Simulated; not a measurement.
Results of a calculation; reference values are marked as such.
Dispersion coefficients C6 (hartree bohr^6) between ground-configuration atoms and ions, from the Casimir-Polder integral (3/pi) of alpha_A(iw) alpha_B(iw). Level of theory: non-relativistic Kohn-Sham, LB94 model potential, spin-unpolarised, spherical densities, point nucleus (a radial shooting solver on a logarithmic mesh with Libxc functionals). Response by self-consistent Sternheimer equations with the Hartree and adiabatic LDA kernel. For heavy and open-shell atoms this level of theory can miss by tens of per cent.

C6     Ga3+    Os+     Cr   Cm3+    Bh+
Ga3+  2.977
Os+   20.34  222.1
Cr    21.12  280.6  386.6
Cm3+  12.85  103.7  113.7  59.89
Bh+   29.54  348.3  455.0  153.8  553.5

Static polarisabilities (bohr^3): Ga3+ ([Ar] 3d10) 1.336, Os+ ([Xe] 4f14 5d6 6s1) 29.51, Cr ([Ar] 3d5 4s1) 53.11, Cm3+ ([Rn] 5f7) 7.987, Bh+ ([Rn] 5f14 6d4 7s2) 52.16. The combination rule 2 Ca Cb / ((alpha_b/alpha_a) Ca + (alpha_a/alpha_b) Cb) gives 279.5 for Os+-Cr, against 280.6 from the integral.

Timing: 5 timed runs behind this took 0.25 to 0.96 s of wall time each (median 0.66 s), on one thread (processor not recorded).
